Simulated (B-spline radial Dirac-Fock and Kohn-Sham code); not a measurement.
# Ionisation of each subshell: Pt⁶⁺

System: the Pt⁶⁺ ion, configuration [Xe] 4f14 5d4, inside a Watson sphere of charge -6 and radius 3 Å (a model of the Madelung potential; inside it an electron's potential energy is raised by 28.8 eV); nuclear rms radius 5.427 fm (A = 195).

Level of theory: ΔSCF Dirac-Fock with Breit, self-energy and vacuum polarisation, finite nucleus, configuration average; an atomic code on a B-spline grid. The model has no electron correlation. Energies are counted from the vacuum level.

All terms are in eV, carry their sign (relaxation lowers the binding energy) and add up to the binding energy; ⟨r⟩ is the mean radius of the orbital in the initial state.

```
subshell  −ε (Koopmans)  relaxation    Gaunt  retardation  self-energy  vacuum polarisation  binding energy  ⟨r⟩ (bohr)
       K        78968.5      -88.77  -300.96        27.88      -180.02                36.24         78462.9       0.017
      L1        14065.2      -52.12   -33.62         2.43       -26.62                 5.05         13960.3       0.072
      L2        13454.9      -56.87   -57.68         6.07        -0.58                 0.29         13346.1       0.059
      L3        11722.9      -53.26   -39.04         8.49        -2.10                -0.17         11636.8       0.068
      M1         3415.4      -28.22    -6.12         0.40        -6.16                 1.14          3376.5       0.186
      M2         3143.1      -29.37   -10.81         0.99        -0.27                 0.07          3103.7       0.177
      M3         2756.9      -27.41    -6.97         1.61        -0.53                -0.05          2723.6       0.192
      M4         2309.5      -30.37    -4.69         0.43         0.43                -0.05          2275.2       0.168
      M5         2227.0      -29.68    -3.18         0.46         0.21                -0.05          2194.8       0.172
      N1          815.8      -10.45    -1.26         0.08        -1.52                 0.28           802.9       0.415
      N2          699.2      -10.36    -2.28         0.21        -0.04                 0.01           686.8       0.418
      N3          606.2       -9.19    -1.32         0.35        -0.10                -0.01           595.9       0.450
      N4          415.1       -9.04    -0.63         0.05         0.11                -0.01           405.5       0.461
      N5          397.5       -8.66    -0.31         0.06         0.06                -0.01           388.7       0.472
      N6          151.8       -8.18     0.17        -0.05         0.08                -0.01           143.8       0.506
      N7          148.1       -7.98     0.29        -0.05         0.06                -0.01           140.5       0.513
      O1          175.9       -1.72    -0.21         0.01        -0.29                 0.06           173.8       0.948
      O2          134.7       -1.53    -0.35         0.03         0.00                 0.00           132.9       1.014
      O3          118.1       -1.24    -0.18         0.06        -0.01                 0.00           116.7       1.092
    O4,5          62.06       -0.69    -0.01         0.00         0.02                 0.00           61.36       1.352
```

For the deepest level, K (1s), the Breit terms make up -0.348 % of the binding energy, QED -0.183 % and orbital relaxation -0.113 %.

Spin-orbit splittings: 2p 1709.4 eV, 3p 380.1 eV, 3d 80.40 eV, 4p 90.87 eV, 4d 16.88 eV, 4f 3.31 eV, 5p 16.18 eV.

Values without a named source are computed, but for edge energies of neutral atoms, which are taken from tables.
